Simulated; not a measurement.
Pa+, 90 electrons, occupied as [Rn] 5f2 7s2.

Method: scalar-relativistic Kohn-Sham, LDA (Slater exchange, Perdew-Wang correlation), spin-polarised, spherical densities, finite nucleus; open shells are filled with parallel spins first (spin-orbit coupling, left out, can overturn this in heavy ions); Fermi nuclear charge, rms radius 5.6995 fm; computed with a radial shooting solver on a logarithmic mesh with Libxc functionals.

Energy parts (hartree):
total: -27176.8115
kinetic: 31769.2841
electron-nucleus: -68617.9976
Hartree: 10120.6938
exchange-correlation: -448.7917

Orbitals (lengths in bohr, moments of r in powers of bohr; r(90%) holds 90 % of the orbital's charge):
orbital  occ.  eigenvalue (hartree)       <r^4>  r(90%)
1s down     1             -4145.766   2.082e-07  0.0257
1s up       1             -4145.766   2.082e-07  0.0257
2s up       1             -772.2775  0.00002866  0.0910
2s down     1             -772.2773  0.00002866  0.0910
2p up       3             -644.7608  0.00002575  0.0885
2p down     3             -644.7606  0.00002575  0.0885
3s up       1             -194.4306    0.001012   0.221
3s down     1             -194.4251    0.001012   0.221
3p up       3             -158.9122    0.001196   0.231
3p down     3             -158.9066    0.001195   0.231
3d up       5             -127.4084   0.0009215   0.217
3d down     5             -127.4039   0.0009214   0.217
4s up       1             -49.33176     0.02063   0.467
4s down     1             -49.32757     0.02063   0.467
4p up       3             -37.71429     0.02850   0.507
4p down     3             -37.71044     0.02850   0.507
4d up       5             -25.80242     0.03601   0.539
4d down     5             -25.79825     0.03600   0.539
4f up       7             -13.10221     0.04259   0.563
4f down     7             -13.09630     0.04253   0.562
5s up       1             -11.09076      0.3798   0.963
5s down     1             -11.07083      0.3786   0.962
5p up       3              -7.51454      0.6283    1.09
5p down     3              -7.48845      0.6257    1.09
5d up       5              -3.70616       1.330    1.32
5d down     5              -3.67297       1.324    1.32
6s up       1              -1.97022       9.126    2.13
6s down     1              -1.93239       9.246    2.14
6p up       3              -1.10684       21.74    2.66
6p down     3              -1.07609       22.40    2.68
5f up       2              -0.37228       19.81    2.52
7s up       1              -0.36922       342.6    5.31
7s down     1              -0.36169       358.8    5.37
5f down     0              -0.33739       22.58    2.58

The highest occupied level is 7s down at -9.842 eV. The spin density at the nucleus is -0.13 e/bohr^3 (1s 0.03, 2s -0.54, 3s -2.66, 4s 2.09, 5s -13.86, 6s 8.66, 7s 6.15). The density falls to 0.001 e/bohr^3 at r = 5.02 bohr.

Run time: the calculation behind this needed 0.45 s (wall time) on one thread (processor not recorded).
